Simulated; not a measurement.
Mean radius of the outermost occupied orbital (bohr) across the periodic table, ions of charge +1 in their NIST ground configurations, period by period with the f blocks last; some elements are not shown. All-electron calculation, Dirac Kohn-Sham, BLYP, spin-unpolarised, spherical densities, finite nucleus; open shells fill j = l - 1/2 first; Fermi nuclear charge, rms radius of each element as measured or else 0.836 A^(1/3) + 0.57 fm. Program: a radial shooting solver on a logarithmic mesh with Libxc functionals.

Li 0.579(1s)  Be 2.28(2s)  B 1.78(2s)  C 1.50(2p)  N 1.28(2p)  O 1.11(2p)  F 0.984(2p)  Ne 0.885(2p)
Mg 2.77(3s)  Al 2.37(3s)  Si 2.46(3p)  P 2.14(3p)  S 1.90(3p)  Cl 1.71(3p)  Ar 1.56(3p)
K 1.43(3p)  Ca 3.57(4s)  Sc 3.35(4s)  Ti 3.18(4s)  V 1.56(3d)  Cr 1.43(3d)  Mn 2.80(4s)  Fe 2.71(4s)  Co 1.15(3d)  Ni 1.08(3d)  Cu 1.02(3d)  Zn 2.40(4s)  Ga 2.22(4s)  Ge 2.54(4p)  As 2.30(4p)  Se 2.14(4p)  Br 1.98(4p)  Kr 1.85(4p)
Rb 1.73(4p)  Sr 3.87(5s)  Zr 3.43(5s)  Nb 2.07(4d)  Mo 1.92(4d)  Tc 3.04(5s)  Ru 1.66(4d)  Rh 1.56(4d)  Pd 1.48(4d)  Ag 1.40(4d)  Cd 2.65(5s)  In 2.49(5s)  Sn 2.85(5p)  Sb 2.62(5p)  Te 2.53(5p)  I 2.37(5p)  Xe 2.23(5p)
Cs 2.11(5p)  Ba 4.31(6s)  Lu 3.26(6s)  Hf 3.12(6s)  Ta 3.09(6s)  W 2.98(6s)  Re 2.89(6s)  Os 2.80(6s)  Ir 2.72(6s)  Pt 1.69(5d)  Au 1.61(5d)  Hg 2.52(6s)  Tl 2.40(6s)  Pb 2.80(6p)  Bi 2.61(6p)  Po 2.76(6p)  At 2.59(6p)  Rn 2.45(6p)
Fr 2.33(6p)  Ra 4.30(7s)  Lr 3.19(7s)  Rf 3.05(7s)  Db 2.93(7s)  Sg 2.82(7s)  Bh 2.73(7s)  Hs 2.64(7s)
La 2.91(5d)  Ce 2.86(5d)  Pr 4.06(6s)  Nd 4.00(6s)  Pm 3.95(6s)  Sm 3.89(6s)  Eu 3.84(6s)  Gd 3.66(6s)  Tb 3.75(6s)  Dy 3.70(6s)  Ho 3.66(6s)  Er 3.61(6s)  Tm 3.57(6s)  Yb 3.53(6s)
Ac 3.95(7s)  Th 3.74(7s)  Pa 3.77(7s)  U 3.71(7s)  Np 3.73(7s)  Pu 3.78(7s)  Am 3.73(7s)  Cm 3.49(7s)  Bk 3.63(7s)  Cf 3.58(7s)  Es 3.54(7s)  Fm 3.49(7s)  Md 3.45(7s)  No 3.41(7s)

Time and hardware: 104 timed runs behind this took 0.05 to 5.2 s of wall time each (median 0.18 s), on one thread (processor not recorded).
